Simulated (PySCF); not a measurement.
**Eu(OCH3)2: from a saddle point downhill**

PySCF 2.14.0, RKS PBE0, Eu lcecp-0-SVP with ECP53, O def2-SVP, C def2-SVP, H def2-SVP; non-relativistic Hamiltonian with scalar-relativistic core potentials where named; density fitting; no spin-orbit coupling. Relaxed within the symmetry of its start, the geometry (D3h) is

```xyz
11

Eu    0.0000    0.0000    0.0000
O     0.0000    0.0000    2.2067
C     0.0000    0.0000    3.5781
H    -1.0242    0.0000    4.0151
H     0.5121   -0.8870    4.0151
H     0.5121    0.8870    4.0151
O     0.0000    0.0000   -2.2067
C     0.0000    0.0000   -3.5781
H    -1.0242    0.0000   -4.0151
H     0.5121    0.8870   -4.0151
H     0.5121   -0.8870   -4.0151
```

and its lowest harmonic modes are -41, -39, -39, 166, 166, 169 cm⁻¹ (negative: unstable). It was moved along the lowest mode and relaxed again, within the group D3 that the move left.

Problem. Where does it end, and how much lower?

Solution. In D3, 0.000 eV lower, after 3 steps:
```xyz
11

Eu    0.0000    0.0000    0.0000
O     0.0000    0.0000    2.2061
C     0.0000    0.0000    3.5775
H    -0.9953    0.2418    4.0142
H     0.2883   -0.9829    4.0142
H     0.7071    0.7411    4.0142
O     0.0000    0.0000   -2.2061
C     0.0000    0.0000   -3.5775
H    -0.9953   -0.2418   -4.0142
H     0.2883    0.9829   -4.0142
H     0.7071   -0.7411   -4.0142
```

Problem. How do the contacts change?

Solution. 
```
      contact  saddle (Å)  end (Å)
Eu1–O2 (OCH3)       2.207    2.206
Eu1–O7 (OCH3)       2.207    2.206
```


Problem. Is the end a minimum?

Solution. Probably not: 3 of the modes stay unstable (below −25 cm⁻¹), though so soft as to be near the noise; lowest modes -44, -39, -39, 166, 166, 170 cm⁻¹.

An lcecp potential fixes the number of 4f electrons, so in runs with it no electron can move into or out of that shell.

State: singlet in the valence, with the 4f electrons in the core potential.

Timing: 4 timed runs behind this (inputs of 11 atoms) took 16 to 67 s of wall time each, on 2 threads of Arm Neoverse V2. The hosts were shared with other jobs, which can slow a run.
